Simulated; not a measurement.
Consider the redistribution: `B[SiH2][CH2][GeH3]` + `N[CH](O)[GeH3]` → `N[SiH2][CH2][GeH3]` + `B[CH](O)[GeH3]`.

Isolated molecules relaxed with PBE0-D4/def2-TZVP; ΔE leaves out vibrations. CCSD(T)/CBS adds triple-zeta CCSD(T) − MP2 to the extrapolated MP2 energy (def2 sets, frozen cores). For Ge outer-core shells are correlated without core-valence functions, which leaves a few kJ/mol of doubt a bond. Scalar relativity is left out up to krypton. Each species was taken in one conformer, which may not be the lowest.

`B[SiH2][CH2][GeH3]`:

Cartesian coordinates in Å:
```
B -0.501 0.882 2.581
Si 0.220 -0.153 1.016
C -0.371 0.382 -0.680
Ge 0.366 -0.675 -2.154
H -0.139 0.599 3.687
H -1.287 1.779 2.477
H -0.136 -1.590 1.231
H 1.713 -0.079 1.064
H -0.106 1.430 -0.846
H -1.462 0.317 -0.725
H -0.025 -2.154 -1.985
H 1.901 -0.566 -2.161
H -0.173 -0.172 -3.506
```

`N[CH](O)[GeH3]`:

```xyz
11

N    -0.588    1.391   -0.464
C    -0.339   -0.022   -0.481
O     0.419   -0.272   -1.652
Ge    0.704   -0.537    1.138
H    -1.001    1.691    0.409
H    -1.202    1.660   -1.224
H    -1.257   -0.636   -0.521
H     0.350   -1.208   -1.860
H     0.964   -2.055    1.074
H     2.038    0.219    1.156
H    -0.088   -0.231    2.426
```

`N[SiH2][CH2][GeH3]`:

```xyz
13

N     1.175   -0.035   -1.707
Si    0.341   -1.149   -0.700
C    -0.101   -0.531    1.011
Ge   -0.957    1.228    0.997
H     0.690    0.719   -2.166
H     2.143    0.191   -1.552
H    -0.927   -1.496   -1.395
H     1.204   -2.355   -0.568
H     0.792   -0.467    1.640
H    -0.782   -1.245    1.486
H    -2.037    1.284   -0.102
H    -1.623    1.533    2.351
H     0.083    2.324    0.705
```

`B[CH](O)[GeH3]`:

```xyz
11

B     0.809   -1.180    0.097
C     0.706    0.242    0.549
O     0.279    0.555    1.825
Ge   -0.915    0.261   -0.838
H     0.326   -2.070    0.731
H     1.322   -1.381   -0.969
H     1.329    1.011    0.082
H     0.101    1.497    1.890
H    -1.829    1.270   -0.123
H    -0.429    0.833   -2.176
H    -1.698   -1.039   -1.068
```

| level | ΔE (eV) |
| --- | --- |
| HF/def2-QZVPP | -1.46 |
| MP2/CBS(def2) | -1.83 |

(1) What does CCSD(T)/CBS give? (An estimate is asked.)

Largest T1 diagnostic among the species: 0.013.

Answers

(1) Computed: -1.69 eV. The listed levels differ from it by 0.23, -0.14 eV.

In def2-TZVPP, CCSD(T) changes the Hartree–Fock value by −0.22 eV (the triples alone add −0.05 eV) and MP2 changes it by −0.35 eV. The D4 term adds −0.04 eV with B3LYP and −0.02 eV with PBE0; it sums over pairs of atoms, weighted by their polarisabilities, and B3LYP, whose exchange is more repulsive, gets the larger term.

B3LYP here is the variant with VWN-RPA as its local correlation; programs differ in this.

CCSD(T)/CBS has its own doubt, a few kJ/mol and more with outer-core shells, so smaller differences from it don't rank the levels.

Wall-clock times of runs on species here (11 to 13 atoms): PBE0-D4/def2-TZVPP single point (4 runs), 1.8 to 6 s each; MP2/def2-QZVPP single point (4 runs), 13 to 55 s each; PBE0-D4/def2-TZVP relaxation (4 runs), 32 to 55 s each; PBE0-D4/def2-TZVP vibrational analysis, 2.5 min; CCSD(T)/def2-TZVPP single point (4 runs), 37 s to 5 min each. They ran on 4 threads of various Arm Neoverse and Intel Xeon processors (where recorded). Some hosts were shared, so the times are rough. The program was a development build.
